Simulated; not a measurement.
The numbers below are computed, except where a source is named.
The nuclear charge of the thorium ion Th2+ is varied continuously with 88 electrons held in [Rn] 5f1 6d1. Level of theory: Dirac Kohn-Sham, PBE, spin-unpolarised, spherical densities, finite nucleus; open shells fill j = l - 1/2 first; Fermi nuclear charge, rms radius 5.7848 fm (a radial shooting solver on a logarithmic mesh with Libxc functionals). By the Hellmann-Feynman theorem dE/dZ = E(electron-nucleus)/Z, the electronic potential at the nucleus (averaged over a nucleus of fixed radius).

| Z | E (hartree) | E(electron-nucleus)/Z (hartree) | HOMO | e(HOMO) (eV) | <r> HOMO (bohr) |
|---|---|---|---|---|---|
| 89 | -25772.7121 | -741.595 | 5f5/2 | -3.028 | 2.458 |
| 89.1 | -25846.9432 | -743.026 | 5f5/2 | -3.833 | 2.264 |
| 89.2 | -25921.3173 | -744.457 | 5f5/2 | -4.726 | 2.125 |
| 89.3 | -25995.8346 | -745.888 | 5f5/2 | -5.690 | 2.020 |
| 89.4 | -26070.4950 | -747.320 | 5f5/2 | -6.713 | 1.937 |
| 89.5 | -26145.2985 | -748.752 | 5f5/2 | -7.784 | 1.868 |
| 89.6 | -26220.2454 | -750.185 | 5f5/2 | -8.900 | 1.811 |
| 89.7 | -26295.3357 | -751.620 | 5f5/2 | -10.055 | 1.761 |
| 89.8 | -26370.5695 | -753.057 | 5f5/2 | -11.246 | 1.717 |
| 89.9 | -26445.9470 | -754.494 | 5f5/2 | -12.470 | 1.679 |
| 90 | -26521.4684 | -755.934 | 5f5/2 | -13.725 | 1.644 |
| 90.1 | -26597.1338 | -757.375 | 6d3/2 | -14.873 | 2.783 |
| 90.2 | -26672.9434 | -758.818 | 6d3/2 | -15.787 | 2.744 |
| 90.3 | -26748.8974 | -760.262 | 6d3/2 | -16.718 | 2.706 |
| 90.4 | -26824.9959 | -761.708 | 6d3/2 | -17.665 | 2.670 |
| 90.5 | -26901.2391 | -763.156 | 6d3/2 | -18.629 | 2.636 |
| 90.6 | -26977.6273 | -764.606 | 6d3/2 | -19.607 | 2.603 |
| 90.7 | -27054.1605 | -766.058 | 6d3/2 | -20.601 | 2.572 |
| 90.8 | -27130.8390 | -767.512 | 6d3/2 | -21.610 | 2.542 |
| 90.9 | -27207.6630 | -768.968 | 6d3/2 | -22.633 | 2.513 |
| 91 | -27284.6326 | -770.426 | 6d3/2 | -23.671 | 2.485 |

The central difference of E at Z = 90 is -755.934 hartree, to compare with the third column; the second derivative is -14.4 hartree.

Run times: 21 timed runs behind this took 0.26 to 0.31 s of wall time each (median 0.27 s), on one thread (processor not recorded).
